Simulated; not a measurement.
The praseodymium ion Pr+, 58 electrons, occupied as [Xe] 4f3 6s1 (the NIST ground configuration).

Calculated with a radial shooting solver on a logarithmic mesh with Libxc functionals: Dirac Kohn-Sham, PBE, spin-unpolarised, spherical densities, point nucleus; open shells are shared between the two j in proportion to 2j + 1; speed of light set to 205.554 atomic units (1.5 times the physical value, a model run).

Energy parts (eV):
part                      energy
total                 -246474.67
kinetic                254008.51
electron-nucleus      -590752.67
Hartree                 96031.07
exchange-correlation    -5761.58

Orbitals (lengths in bohr, moments of r in powers of bohr):
| orbital | occ. | eigenvalue (eV) | <1/r> |
|---|---|---|---|
| 1s1/2 | 2 | -40575.40 | 61.00 |
| 2s1/2 | 2 | -6417.941 | 14.23 |
| 2p1/2 | 2 | -6072.161 | 14.24 |
| 2p3/2 | 4 | -5871.834 | 13.64 |
| 3s1/2 | 2 | -1387.071 | 5.233 |
| 3p1/2 | 2 | -1238.183 | 5.159 |
| 3p3/2 | 4 | -1198.693 | 5.009 |
| 3d3/2 | 4 | -928.9719 | 4.887 |
| 3d5/2 | 6 | -919.8312 | 4.846 |
| 4s1/2 | 2 | -278.2313 | 2.193 |
| 4p1/2 | 2 | -222.3858 | 2.094 |
| 4p3/2 | 4 | -213.9181 | 2.044 |
| 4d3/2 | 4 | -118.5862 | 1.829 |
| 4d5/2 | 6 | -116.9852 | 1.816 |
| 5s1/2 | 2 | -42.4971 | 0.8469 |
| 5p1/2 | 2 | -27.7811 | 0.7430 |
| 5p3/2 | 4 | -26.6380 | 0.7253 |
| 4f5/2 | 1.28571 | -8.5678 | 1.227 |
| 4f7/2 | 1.71429 | -8.4033 | 1.220 |
| 6s1/2 | 1 | -7.8407 | 0.2994 |

The highest occupied level is 6s1/2 at -7.841 eV. The density falls to 0.001 e/bohr^3 at r = 4.66 bohr.

Run time: the calculation behind this took 0.15 s (wall time) on one thread (processor not recorded).
